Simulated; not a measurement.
`Cl[SiH2][ZnH]` + `CNC` → `C[N](C)[ZnH]` + `[SiH3]Cl` at 600 K and 1 bar (cleavage of the Zn–Si bond).

Calculated with an electronic-structure code (gas phase, PBE0-D4/def2-TZVP geometries, no zero-point term in ΔE). CBS: MP2 limit from def2 TZ/QZ plus the TZ coupled-cluster correction, frozen cores. This one scheme is used for every species. Scalar relativity is left out up to krypton.

```json
{"species": "`Cl[SiH2][ZnH]`", "CCSD(T)/CBS energy (Eh)": "-2529.06736", "H − E (kJ/mol)": "109.5", "S (J/(mol·K))": "384.4"}
{"species": "`CNC`", "CCSD(T)/CBS energy (Eh)": "-135.00321", "H − E (kJ/mol)": "284.6", "S (J/(mol·K))": "333.5"}
{"species": "`C[N](C)[ZnH]`", "CCSD(T)/CBS energy (Eh)": "-1913.37223", "H − E (kJ/mol)": "285.4", "S (J/(mol·K))": "406.3"}
{"species": "`[SiH3]Cl`", "CCSD(T)/CBS energy (Eh)": "-750.69636", "H − E (kJ/mol)": "99.4", "S (J/(mol·K))": "294.6"}
```

H − E and S are ideal-gas, rigid-rotor, harmonic terms from PBE0-D4/def2-TZVP. 1 Eh = 2625.50 kJ/mol, R = 8.31446 J/(mol·K).

Q: By hand: ΔE, ΔH, ΔS and ΔG.

A: ΔE = (-1913.37223) + (-750.69636) − (-2529.06736) − (-135.00321) = 0.00198 Eh = 5.2 kJ/mol. Δ(H − E) = 285.4 + 99.4 − 109.5 − 284.6 = -9.3, so ΔH = -4.1 kJ/mol. ΔS = 406.3 + 294.6 − 384.4 − 333.5 = -17.0 J/(mol·K). ΔG = -4.1 − 600 × (-17.0)/1000 = 6.1 kJ/mol.

Q: By hand: the equilibrium constant, and the temperature at which ΔG would vanish if ΔH and ΔS stayed fixed.

A: log₁₀ K = −ΔG/(RT ln 10) = -0.5. ΔG = 0 at ΔH/ΔS = 241 K, though so small a ΔH makes that figure unsure.

TΔS isn't small against ΔH here. A doubt of 5 kJ/mol in ΔE shifts log₁₀ K by 0.4 here. These are equilibria of isolated gas molecules and say nothing of rates. Largest T1 diagnostic: 0.015 (customary marks: 0.02 for closed shells, 0.045 for open ones).

Wall-clock times of runs on species here (5 to 11 atoms): PBE0-D4/def2-TZVP relaxation (4 runs), 5.5 to 17 s each; PBE0-D4/def2-TZVP vibrational analysis (4 runs), 13 s to 2 min each. They ran on 2 to 4 threads of AMD EPYC 7B13 or Arm Neoverse V2 (where recorded). Some hosts were shared, and the program was a development build.
